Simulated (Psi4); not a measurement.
Here is a job for Psi4.
```
memory 2 GB

molecule mol {
0 2
C    -0.655819    1.474438   -1.214664
Si   -0.063141   -0.077091   -0.277691
C     1.516243   -0.779884   -1.082710
C    -1.437218   -1.398783   -0.239344
S     0.394535    0.481703    1.735151
H    -0.899393    1.233321   -2.244601
H    -1.541951    1.897097   -0.750844
H     0.110733    2.243417   -1.222772
H     1.876341   -1.650652   -0.543182
H     1.326392   -1.076758   -2.109383
H     2.313593   -0.042868   -1.088947
H    -1.700119   -1.710965   -1.245157
H    -2.334428   -1.016863    0.238305
H    -1.118995   -2.278326    0.312143
}

set {
  basis sto-3g
  reference uhf
}

energy('lccd')
print_variables()
```

Task: What is the computed nuclear repulsion energy (Psi4 with LCCD/STO-3G)?

Result: 285.9853 Eh

Task: Predict the SCF-reference <S^2> from LCCD/STO-3G.

Result: 0.754

Task: Predict the number of basis functions from LCCD/STO-3G.

Result: 42

Task: What MP2 correlation energy does LCCD/STO-3G give?

Result: -0.2063 Eh

Task: Estimate the total energy that LCCD/STO-3G returns for this input.

Result: -796.5757 Eh

These values belong to the state on which the SCF converged, which isn't shown to be the lowest.
